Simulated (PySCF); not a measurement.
An unknown is described by computed data only.

Formula: C5H9BO2S.

| Property | Result |
| --- | --- |
| Dipole | 1.05 D [CAM-B3LYP/def2-SVPD] |
| UV, first state | lowest singlet excitation: 2.60 eV (477 nm, f = 0.000) [TDDFT CAM-B3LYP/def2-SVPD] |
| UV, strongest line | among the 10 lowest singlet transitions: S2 at 5.45 eV (228 nm, f = 0.221) [TDDFT CAM-B3LYP/def2-SVPD] |
| 1H NMR | chemical shifts (computed TMS as zero) by class: 4.85 (1 H), 4.36 (1 H), 4.24 (1 H), 4.11 (1 H), 3.18 (3 H), 2.23 (1 H), 1.64 (1 H) ppm [GIAO PBE/pcSseg-1] |
| Rotational structure | rotational constants A, B, C: 2.905, 0.893, 0.731 GHz [PBE0-D3(BJ)/def2-SVP] |
| Triplet | lowest triplet excitation (Tamm–Dancoff): 2.16 eV [TDA CAM-B3LYP/def2-SVPD] |
| 13C NMR | chemical shifts (computed TMS as zero) by class: 272.7 (1 C), 88.9 (1 C), 66.1 (1 C), 42.3 (1 C), 41.5 (1 C) ppm [GIAO PBE/pcSseg-1] |

The electronic properties come from PySCF, for the isolated species, density fitting. Levels stand in brackets. One conformer (not necessarily the lowest) at the PBE0-D3(BJ)/def2-SVP geometry, without solvent, vibrations or thermal averaging. NMR classes are plain means over equivalent atoms (diastereotopic ones count apart unless rotation or inversion swaps them), as if these changed places fast.

Question: What is the compound? Reason from the data.

Answer: Numbering: `[CH3:1][C:2](=[S:3])[C@@H:4]1[CH2:5][CH2:6][O:7][BH:8][O:9]1`. 5 carbons fall into 5 classes; from least to most shielded: thiocarbonyl carbon [C2] (272.7 ppm), ring sp3 carbon bound to oxygen [C4] (88.9 ppm), ring sp3 carbon bound to oxygen [C6] (66.1 ppm), methyl carbon [C1] (42.3 ppm), ring CH2 carbon [C5] (41.5 ppm). Hydrogen classes from least to most shielded: 1 H on an sp3 carbon bound to oxygen, C4 (4.85 ppm), 1 H on a three-coordinate boron, B8 (4.36 ppm), 1 H on an sp3 carbon bound to oxygen, C6 (4.24 ppm), 1 H on an sp3 carbon bound to oxygen, C6 (4.11 ppm), 3 H on a methyl carbon, C1 (3.18 ppm, a mean of values up to 0.7 ppm apart in this geometry), 1 H on a ring CH2 carbon, C5 (2.23 ppm), 1 H on a ring CH2 carbon, C5 (1.64 ppm). S1 is mainly HOMO→LUMO (weight 0.99); the largest Löwdin shares of the orbital it empties are 0.74 on the thiocarbonyl sulfur, 0.12 on the thiocarbonyl carbon and 0.05 on the methyl carbon, of the orbital it fills 0.40 on the thiocarbonyl sulfur, 0.39 on the thiocarbonyl carbon, 0.06 on the methyl carbon and 0.04 on an sp3 carbon bound to oxygen. The optimised geometry has point group C1 and is an asymmetric top. Structure: `CC(=S)[C@@H]1CCOBO1`. Computed isomers that give other values at the same levels: `CC(=S)C1COBOC1` (rotational constant A: 2.656 GHz; this holds for the one conformer computed). The assignments are read from this structure; whether some other isomer fits the data as well wasn't checked. The mirror image fits equally.

Wall time of the runs with 18 atoms in the input: PBE/pcSseg-1 NMR shielding, 82 s; PBE0-D3(BJ)/def2-SVP geometry optimisation (2 runs), 4.2 to 5.8 min each; TDDFT CAM-B3LYP/def2-SVPD, 6.8 min. They ran on one thread of Arm Neoverse N1 or Intel Xeon at 2.7 GHz. Each time covers all that its run computed. The hosts were shared with other jobs.
